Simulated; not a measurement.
`C[Se]BCl` + H–F → `C[Se]BF` + HCl at 700 K and 1 bar (ligand exchange at a B–Cl bond).

Calculated with an electronic-structure code (gas phase, PBE0-D4/def2-TZVP geometries, no zero-point term in ΔE). CCSD(T)/CBS is the MP2 limit (def2-TZVPP, def2-QZVPP) plus CCSD(T) − MP2 in def2-TZVPP, frozen cores. This one scheme is used for every species. For Se outer-core shells are correlated without core-valence functions, which leaves a few kJ/mol of doubt a bond. Scalar relativity is left out up to krypton. Each species was taken in one conformer, which may not be the lowest.

```csv
species,CCSD(T)/CBS energy (Eh),H − E (kJ/mol),S (J/(mol·K))
`C[Se]BCl`,-2925.79549,198.3,427.7
H–F,-100.39570,45.2,198.5
`C[Se]BF`,-2565.82397,200.3,411.8
HCl,-460.38127,38.4,211.8
```

H − E and S are ideal-gas, rigid-rotor, harmonic terms from PBE0-D4/def2-TZVP, for one conformer and one mirror image of each species. 1 Eh = 2625.50 kJ/mol, R = 8.31446 J/(mol·K).

By hand: ΔE, ΔH, ΔS and ΔG.

ΔE = (-2565.82397) + (-460.38127) − (-2925.79549) − (-100.39570) = -0.01405 Eh = -36.9 kJ/mol. Δ(H − E) = 200.3 + 38.4 − 198.3 − 45.2 = -4.8, so ΔH = -41.7 kJ/mol. ΔS = 411.8 + 211.8 − 427.7 − 198.5 = -2.6 J/(mol·K). ΔG = -41.7 − 700 × (-2.6)/1000 = -39.9 kJ/mol.

By hand: the equilibrium constant, and the temperature at which ΔG would vanish if ΔH and ΔS stayed fixed.

log₁₀ K = −ΔG/(RT ln 10) = 3.0. ΔG = 0 at ΔH/ΔS = 16038 K, far beyond where these terms or the molecules hold.

The number of gas molecules stays the same, so ΔS is small and ΔH decides. A doubt of 5 kJ/mol in ΔE shifts log₁₀ K by 0.4 here. Other conformers and mirror images would add mixing entropy, several J/(mol·K) or more a flexible species. These are equilibria of isolated gas molecules and say nothing of rates. Largest T1 diagnostic: 0.012 (customary marks: 0.02 for closed shells, 0.045 for open ones).

Wall times of runs on species here (2 to 8 atoms): CCSD(T)/def2-QZVPP single point (2 runs), 0.75 to 0.95 s each on 2 threads; PBE0-D4/def2-TZVP relaxation (4 runs), 0.65 to 76 s each on 2 to 4 threads; MP2/def2-QZVPP single point (2 runs), 14 to 17 s each on 2 to 4 threads; PBE0-D4/def2-TZVP vibrational analysis (4 runs), 1.2 to 93 s each on 2 to 4 threads. The processor was Arm Neoverse V1 (where recorded). Some hosts were shared, so the times are rough. The program was a development build.
